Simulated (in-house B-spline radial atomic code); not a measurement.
Radial electron density of the bismuth ion Bi⁴⁺, [Xe] 4f14 5d10 6s1. Level of theory: Dirac-Hartree-Fock, average of configuration, Fermi nucleus of rms radius 5.5211 fm; calculated with a radial B-spline atomic code at the basis-set limit.

Columns: r (bohr), 4πr²n(r) (electrons per bohr), bar.

```
0.000464    4.285 #
0.000578    5.995 ##
0.000719     8.32 ##
0.000894    11.46 ###
 0.00111    15.63 ####
 0.00138    21.17 ######
 0.00172    28.43 ########
 0.00214    37.56 ###########
 0.00267    48.94 ##############
 0.00332    62.16 ##################
 0.00413    76.94 ######################
 0.00514    92.27 ##########################
 0.00639    106.3 ##############################
 0.00796    117.1 #################################
  0.0099    122.3 ###################################
  0.0123      121 ##################################
  0.0153    114.9 ################################
  0.0191    108.8 ###############################
  0.0237    109.8 ###############################
  0.0295    122.1 ###################################
  0.0367    141.7 ########################################
  0.0457    155.6 ############################################
  0.0569    151.3 ###########################################
  0.0708    133.2 ######################################
  0.0881    123.9 ###################################
    0.11    136.6 #######################################
   0.136      148 ##########################################
    0.17    128.1 ####################################
   0.211    93.45 ##########################
   0.263     85.8 ########################
   0.327    99.33 ############################
   0.407    90.97 ##########################
   0.506    58.87 #################
    0.63    34.66 ##########
   0.783     27.4 ########
   0.975    23.07 #######
    1.21    15.48 ####
    1.51    7.879 ##
    1.88    3.247 #
    2.34     1.09 
    2.91   0.2781 
    3.62  0.04602 
     4.5 0.004124 
     5.6 0.0001587 
    6.97 2.078e-06
```

On this grid the curve has 4 maxima, near 0.0099, 0.0457, 0.136, 0.327 bohr.

The 6s1/2 radial function P(r) = rR(r), positive near the nucleus, with its small component Q(r) (sign convention: Q ≈ (P' + κP/r)/2c):

| r (bohr) | P | Q |
| --- | --- | --- |
| 0.000241 | 0.01354 | -0.004142 |
| 0.000373 | 0.01907 | -0.006176 |
| 0.000578 | 0.02658 | -0.008891 |
| 0.000894 | 0.03653 | -0.0125 |
| 0.00138 | 0.0492 | -0.01722 |
| 0.00214 | 0.06456 | -0.02327 |
| 0.00332 | 0.08075 | -0.03048 |
| 0.00514 | 0.09293 | -0.03801 |
| 0.00796 | 0.09158 | -0.04382 |
| 0.0123 | 0.06223 | -0.04415 |
| 0.0191 | -0.008086 | -0.03396 |
| 0.0295 | -0.1022 | -0.0113 |
| 0.0457 | -0.1435 | 0.01578 |
| 0.0708 | -0.02207 | 0.0251 |
| 0.11 | 0.1861 | 0.003413 |
| 0.17 | 0.09532 | -0.01776 |
| 0.263 | -0.2654 | -0.003141 |
| 0.407 | -0.07041 | 0.01235 |
| 0.63 | 0.4431 | -0.0003157 |
| 0.975 | 0.03219 | -0.007512 |
| 1.51 | -0.7513 | -0.0006793 |
| 2.34 | -0.6978 | 0.002739 |
| 3.62 | -0.197 | 0.001075 |
| 5.6 | -0.01246 | 7.721e-05 |

A run of the calculation behind this took 1.3 s of wall time on one thread (processor not recorded).
